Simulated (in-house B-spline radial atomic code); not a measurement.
Ionisation energies along the 28-electron series, configuration [Ar] 3d10, as differences of self-consistent energies. NIST's values go from ground level to ground level; the uncertainty of those that are theory runs from under 0.1 % in few-electron ions to several per cent in heavy many-electron ones. Computed with a radial B-spline atomic code at the basis-set limit: non-relativistic Hartree-Fock, average of the configuration, point nuclei.

This level leaves out relativity, spin-orbit splitting included, which matters for heavy ions.

```csv
ion,configuration after,ionisation energy (eV),IE/(q+1)² (eV),-ε less Coulomb ΔSCF (eV),tabulated value (eV),tabulated kind,computed minus tabulated (eV)
Rn58+,[Ar] 3d9,6199.0,1.7808,3.9053,6169,tabulated theory,30
Fr59+,[Ar] 3d9,6395.7,1.7766,3.906,6365,tabulated theory,31
Ra60+,[Ar] 3d9,6595.5,1.7725,3.9067,6565,tabulated theory,31
Ac61+,[Ar] 3d9,6798.3,1.7686,3.9073,6767,tabulated theory,31
Th62+,[Ar] 3d9,?,?,?,?,tabulated theory,?
Pa63+,[Ar] 3d9,7213.0,1.761,3.9087,7181,tabulated theory,32
U64+,[Ar] 3d9,?,?,?,?,tabulated theory,?
Np65+,[Ar] 3d9,7639.8,1.7539,3.9099,7610,tabulated theory,30
Pu66+,[Ar] 3d9,7857.7,1.7504,3.9106,7830,tabulated theory,28
Am67+,[Ar] 3d9,8078.7,1.7471,3.9112,8040,tabulated theory,39
Cm68+,[Ar] 3d9,8302.7,1.7439,3.9118,8270,tabulated theory,33
Bk69+,[Ar] 3d9,8529.7,1.7408,3.9124,8500,tabulated theory,30
Cf70+,[Ar] 3d9,8759.8,1.7377,3.9129,8730,tabulated theory,30
Es71+,[Ar] 3d9,?,?,?,?,tabulated theory,?
Fm72+,[Ar] 3d9,9228.9,1.7318,3.9141,9200,tabulated theory,29
```

Q: Fill in the row of Th62+.

A: ionisation energy (eV): 7004.2; IE/(q+1)² (eV): 1.7647; -ε less Coulomb ΔSCF (eV): 3.908; tabulated value (eV): 6972; computed minus tabulated (eV): 32.

Q: Fill in the row of U64+.

A: ionisation energy (eV): 7424.9; IE/(q+1)² (eV): 1.7574; -ε less Coulomb ΔSCF (eV): 3.9093; tabulated value (eV): 7393; computed minus tabulated (eV): 32.

Q: Fill in the row of Es71+.

A: ionisation energy (eV): 8992.8; IE/(q+1)² (eV): 1.7347; -ε less Coulomb ΔSCF (eV): 3.9135; tabulated value (eV): 8960; computed minus tabulated (eV): 33.

Timing: 30 timed runs behind this took 0.03 to 0.11 s of wall time each (median 0.05 s), on one thread (processor not recorded).
